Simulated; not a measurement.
Reactions of CH$_{9}$NOSi$_{2}$ (`C[SiH2][SiH](N)O`).

Isolated molecules relaxed with PBE0-D4/def2-TZVP; ΔE leaves out vibrations. CBS: MP2 limit from def2 TZ/QZ plus the TZ coupled-cluster correction, frozen cores. This one scheme is used for every species, atoms too. Functionals use def2-TZVPP. Open shells (•) are unrestricted, without spin–orbit coupling. Spin–orbit coupling would lower the free atoms: a little for C, O, Si. Each species was taken in one conformer, which may not be the lowest.

| reaction | r2SCAN-D4 (kJ/mol) | PBE0-D4 (kJ/mol) | CCSD(T)/CBS(def2) (kJ/mol) |
| --- | --- | --- | --- |
| `C[SiH2][SiH](N)O` + `N[SiH](O)Cl` → `N[Si@H](Cl)O[Si@@H](N)O` + `C[SiH3]` | -145 | -132 | -149 |
| `C[SiH2][SiH](N)O` + `N[SiH2]S` → `N[SiH2]S[SiH](N)O` + `C[SiH3]` | -107 | -101 | -104 |
| `C[SiH2][SiH](N)O` + H₂ → `C[SiH2][SiH2]O` + NH₃ | 48 | 43 | 47 |
| `C[SiH2][SiH](N)O` + H–F → `C[SiH2][SiH](O)F` + NH₃ | -92 | -83 | -86 |
| `C[SiH2][SiH](N)O` → `C[SiH2]O[SiH2]N` | -118 | -105 | -123 |
| `C[SiH2][SiH](N)O` → `C[SiH3]` + `N[Si]O` | 134 | 136 | 122 |
| `C[SiH2][SiH](N)O` + H₂O → `C[SiH2][SiH](O)O` + NH₃ | -42 | -37 | -38 |
| `C[SiH2][SiH](N)O` → C• + 9 H• + N• + O• + 2 Si• | 4904 | 4879 | 4925 |
| `C[SiH2][SiH](N)O` + `[SiH3]S` → `N[SiH](O)S[SiH3]` + `C[SiH3]` | -88 | -82 | -89 |

Largest T1 diagnostic: 0.014, for `N[Si]O`.

Wall times of runs on species here (2 to 14 atoms): PBE0-D4/def2-TZVPP single point (17 runs), 0.05 to 15 s each on 2 to 4 threads, plus one NVIDIA H100 GPU for 3 of the runs; PBE0-D4/def2-TZVP vibrational analysis (12 runs), 0.15 s to 4.6 min each on 2 to 4 threads. They ran on various AMD EPYC and Arm Neoverse processors (where recorded). Some hosts and some GPUs were shared, and the program was a development build.
